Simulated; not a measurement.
The gradient vanishes at this geometry of [BH4]− (point group C4v).

```xyz
5

B      0.0000     0.0000     0.6406
H      0.9656     0.0000    -0.1602
H      0.0000     0.9656    -0.1602
H     -0.9656     0.0000    -0.1602
H      0.0000    -0.9656    -0.1602
```
Charge -1, spin multiplicity 1.

### Question
A frequency calculation with CAM-B3LYP/def2-TZVPD, restricted follows. What does it show?

### Answer
Saddle of order 3, 919i, 919i, 518i cm⁻¹. Harmonic wavenumbers (cm⁻¹): 919i, 919i, 518i, 926, 1073, 2181 (the lowest ones). The lowest imaginary mode moves mainly H2, H4, H3, H5. Stepping along it and relaxing lowers the energy by 106.1 kcal/mol: the bonds are kept, in a shape that is tetrahedral (that point against this one: sorted bond angles differing by up to 44°), and the point group is then Td (minimum).
